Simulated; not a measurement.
Computed with an electronic-structure code on PBE0-D4/def2-TZVP structures; ΔE is electronic, products minus reactants. CCSD(T)/CBS adds triple-zeta CCSD(T) − MP2 to the extrapolated MP2 energy (def2 sets, frozen cores). This one scheme is used for every species. DFT in def2-TZVPP. Each species was taken in one conformer, which may not be the lowest.

Reaction (formal hydrolysis of the Si–Si bond): `C[SiH](F)[SiH2]Cl` + H₂O → `C[SiH](O)F` + `[SiH3]Cl`

```json
{"level": "PBE0", "ΔE (kJ/mol)": "-113.3"}
{"level": "CCSD/def2-SVP", "ΔE (kJ/mol)": "-126.1"}
{"level": "MP2/def2-TZVPP", "ΔE (kJ/mol)": "-132.0"}
{"level": "SCS-MP2/def2-TZVPP", "ΔE (kJ/mol)": "-135.5"}
```

(1) What does CCSD(T)/CBS give? (Estimate.)

(2) What do rigid-rotor, harmonic-oscillator terms from PBE0-D4/def2-TZVP frequencies (298.15 K, 1 bar) make of the CCSD(T)/CBS value? (An estimate is asked.)

Largest T1 diagnostic among the species: 0.011.

## Answers

(1) Computed: -122.2 kJ/mol. The listed levels differ from it by 8.9, -3.9, -9.8, -13.3 kJ/mol.

(2) The calculation gave: ΔZPE = -0.4 kJ/mol, ΔH = -127.3 kJ/mol, ΔS = -7 J/(mol·K), ΔG = -125.3 kJ/mol. Modes under 50 cm⁻¹ make the entropy rough.

The D4 term adds +8.6 kJ/mol with B3LYP and +5.1 kJ/mol with PBE0; it sums over pairs of atoms, weighted by their polarisabilities, and B3LYP, whose exchange is more repulsive, gets the larger term. From PBE to PBE0 (25 % exact exchange), in def2-TZVPP and without D4, ΔE moves by −7.0 kJ/mol. In def2-TZVPP, CCSD(T) changes the Hartree–Fock value by +24.0 kJ/mol (the triples alone add +3.3 kJ/mol) and MP2 by +18.6 kJ/mol.

B3LYP here is the variant with VWN-RPA as its local correlation; programs differ in this.

Wall times of runs on species here (3 to 11 atoms): PBE0-D4/def2-TZVPP single point (4 runs), 0.2 to 3.2 s each; CCSD(T)/def2-SVP single point (4 runs), 0.15 to 3.6 s each; PBE0-D4/def2-TZVP relaxation (4 runs), 0.8 to 30 s each; CCSD(T)/def2-TZVPP single point (4 runs), 0.3 s to 1.7 min each; PBE0-D4/def2-TZVP vibrational analysis (4 runs), 0.8 s to 2.2 min each. They ran on 2 to 4 threads of Intel Xeon at 2.8 GHz (where recorded). Some hosts were shared with other jobs. The program was a development build.
